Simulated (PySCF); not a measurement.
## Computed structure and properties of [RaCl3(H2O)]−

System: [RaCl3(H2O)]− (singlet; a saddle point, relaxed within its symmetry); start: template (Cs). Method: PySCF 2.14.0, RKS PBE0, Ra CRENBL with ECP78, Cl def2-SVP, O def2-SVP, H def2-SVP; non-relativistic Hamiltonian with scalar-relativistic core potentials where named; density fitting; no spin-orbit coupling.

Input of the relaxation:

```python
mol = gto.M(atom='''
Ra    -0.08535     0.08535    -0.08535
Cl     1.62745     1.79815     1.62745
Cl    -1.79815    -1.62745     1.62745
Cl     1.62745    -1.62745    -1.79815
O     -1.71925     1.71925    -1.71925
H     -2.05985     2.60435    -1.51545
H     -2.05985     1.51545    -2.60435''',
    basis={'Ra': 'CRENBL', 'Cl': 'def2-SVP', 'O': 'def2-SVP', 'H': 'def2-SVP'},
    ecp={'Ra': 'CRENBL'},
    charge=-1, spin=0)
mf = dft.RKS(mol, xc='PBE0')
mf.grids.atom_grid = (50, 194)
mf = mf.density_fit()  # fitting sets: Ra AutoAux, Cl def2-universal-JKFIT, O def2-universal-JKFIT, H def2-universal-JKFIT
mf.conv_tol = 1e-08; mf.max_cycle = 55
mf.kernel(dm0)  # dm0: converged density of the start geometry
# quasi-Newton relaxation in Cartesian coordinates to a largest gradient under 0.00045 Eh/bohr, steps kept in the point group
```

Run from Python with OMP_NUM_THREADS=2; the lines above give its settings. Where DIIS fails, smearing, a level shift and second-order steps follow.
It took 4.7 min on 2 threads of AMD EPYC 7R43 64-Core Processor (Zen 3), on a shared host, from the converged density of the start.

Course of the relaxation:

```tsv
step	energy above end (eV)	largest force component within the symmetry (eV/Å)
0	0.4160	0.497
1	0.3634	0.345
2	0.3107	0.154
3	0.2464	0.098
4	0.2103	0.217
5	0.1885	0.068
6	0.1822	0.064
7	0.1729	0.076
33	0.0100	0.193
34	0.0020	0.084
35	0.0006	0.016
36	0.0000	0.008
37	0.0002	0.018
38	0.0000	0.002
```
(The steps between are left out.)

Relaxed geometry (Cs):

```xyz
7

Ra    0.3958    0.2145   -0.2145
Cl    1.8718    2.0227    1.5515
Cl   -2.4722   -0.4335    0.4335
Cl    1.8718   -1.5515   -2.0227
O    -1.7656    1.6358   -1.6358
H    -2.1845    1.8045   -0.7752
H    -2.1845    0.7752   -1.8045
```

```
     contact      Å
Ra1–Cl2 (Cl)  2.927
Ra1–Cl3 (Cl)  3.011
Ra1–Cl4 (Cl)  2.927
Ra1–O5 (H2O)  2.952
```

On the finer grid (75, 302):

| Item | Value |
| --- | --- |
| HOMO | -3.50 eV |
| LUMO | 2.32 eV |
| Dipole about the centre of mass | 2.66 D |
| Set of Mulliken populations of Ra1 outside the core potential | s 2.15, p 6.30, d 0.81 |
| D3(BJ) dispersion energy (not in the energies) | -0.156 eV |

```
atom  Mulliken (e)  Löwdin (e)  spin (e)
 Ra1          0.75        0.14      0.00
 Cl2         -0.59       -0.39      0.00
 Cl3         -0.62       -0.41      0.00
 Cl4         -0.59       -0.39      0.00
  O5         -0.30       -0.10      0.00
  H6          0.17        0.08      0.00
  H7          0.17        0.08      0.00
```

On the grid (50, 194), as all that follows. Harmonic modes: 1 unstable, so a saddle point once the symmetry is let go (counted below −25 cm⁻¹); lowest -269 cm⁻¹ (negative: unstable), highest 3803 cm⁻¹, zero-point energy 0.723 eV.

Taking off one Cl (charge -1, singlet; the rest: singlet) in vacuum, both parts rigid, costs 3.73 eV; the small basis without counterpoise inflates it.

Rigid scan of Cl along the line from its metal:

```
distance to Cl2 (Å)  energy (eV)
               2.63        0.379
               2.73        0.148
               2.83        0.032
               2.93        0.000
               3.03        0.025
               3.13        0.090
               3.33        0.288
               3.63        0.655
               4.03        1.139
               4.53        1.648
```

Taking off one H2O (charge 0, singlet; the rest: singlet) in vacuum, both parts rigid, costs 0.86 eV; the small basis without counterpoise inflates it.

Rigid scan of H2O along the line from its metal:

```tsv
distance to O5 (Å)	energy (eV)
2.65	0.155
2.75	0.059
2.85	0.013
2.95	0.000
3.05	0.010
3.15	0.036
3.35	0.111
3.65	0.241
4.05	0.393
4.55	0.535
```

One start shape was tried, so this needn't be the lowest isomer.
